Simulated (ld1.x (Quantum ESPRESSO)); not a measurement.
**Pseudopotential generation for protactinium: PAW, revPBE, scalar-relativistic.**

Input for ld1.x (Quantum ESPRESSO) 7.5:

```
&input
   title='Pa', zed=91., rel=1, dft='REVPBE', iswitch=3,
   config='[Rn] 5f2 6d1 7s2 7p0',
   nld=4, rlderiv=4.70, eminld=-5.0, emaxld=5.0, deld=0.02
 /
 &inputp
   pseudotype=3, lpaw=.true., tm=.true., lloc=-1, rcloc=1.50,
   nlcc=.true., rcore=1.50,
   which_augfun='PSQ', rmatch_augfun_nc=.true.,
   file_pseudopw='Pa.UPF', file_wfcaegen='ae.wfc', file_wfcncgen='nc.wfc', file_beta='beta', file_chi='chi', file_wfcusgen='us.wfc'
 /
8
6S  1  0   2.00   0.00  2.05  2.25  0.0
7S  2  0   2.00   0.00  2.05  2.25  0.0
6P  2  1   6.00   0.00  2.55  3.10  0.0
7P  3  1   0.00   0.00  2.55  3.10  0.0
6D  3  2   1.00   0.00  4.05  4.35  0.0
6D  3  2   0.00   1.30  4.05  4.35  0.0
5F  4  3   2.00   0.00  1.40  1.95  0.0
5F  4  3   0.00   0.25  1.40  1.95  0.0
 &test
   configts(1)='5f2 6s2 6p6 6d1 7s2 7p0'
 /
```

Command:

```bash
ld1.x < Pa.in > Pa.out
```

Output (shortened: banner, matrices, multipoles, cross overlaps and the repeated all-electron block are left out):

```
[... start of the log left out ...]

     --------------------- Generating PAW atomic setup --------------------

      Generating local potential from pseudized AE potential:
      Matching radius rcloc =   1.5000

      Local pseudo, rcloc= 1.513 Estimated cut-off energy=    10.87 Ry

      Computing core charge for nlcc:

       r > 1.51 : true rho core
       r < 1.51 : rho core = a sin(br)/r    a=   4.29  b=   1.84

      Integrated core pseudo-charge :   4.22
      Wfc-us  6S rcutus= 2.257  Estimated cut-off energy=    10.77 Ry
      Wfc-us  7S rcutus= 2.257  Estimated cut-off energy=    21.17 Ry
      Wfc-us  6P rcutus= 3.124  Estimated cut-off energy=     8.93 Ry
      Wfc-us  7P rcutus= 3.124  Estimated cut-off energy=    16.58 Ry
      Wfc-us  6D rcutus= 4.324  Estimated cut-off energy=     6.25 Ry
      Wfc-us  6D rcutus= 4.324  Estimated cut-off energy=     6.26 Ry
      Wfc-us  5F rcutus= 1.943  Estimated cut-off energy=    41.84 Ry
      Wfc-us  5F rcutus= 1.943  Estimated cut-off energy=    44.88 Ry

     Required augmentation: PSQ   radius:    4.350000
      Problem with multipole  5  2:  6  2 l3=  4      0.0000125
      Problem with multipole  6  2:  6  2 l3=  4     -0.0000201

     Q pseudized with Bessel functions
     Expected ecutrho=     281.7579 due to l1=  3   l2=  3

 %%%%%%%%%%%%%%%%%%%%%%%%%%%%%%%%%%%%%%%%%%%%%%%%%%%%%%%%%%%%%%%%%%%%%%%%%%%%%%
     Error in routine new_paw_hamiltonian (1):
     negative rho
 %%%%%%%%%%%%%%%%%%%%%%%%%%%%%%%%%%%%%%%%%%%%%%%%%%%%%%%%%%%%%%%%%%%%%%%%%%%%%%

     stopping ...
```

The run stopped because the spherical valence density built from the smooth waves and the augmentation charge turned negative at some radius.

The run took about 0.21 s on one core of a shared server CPU.
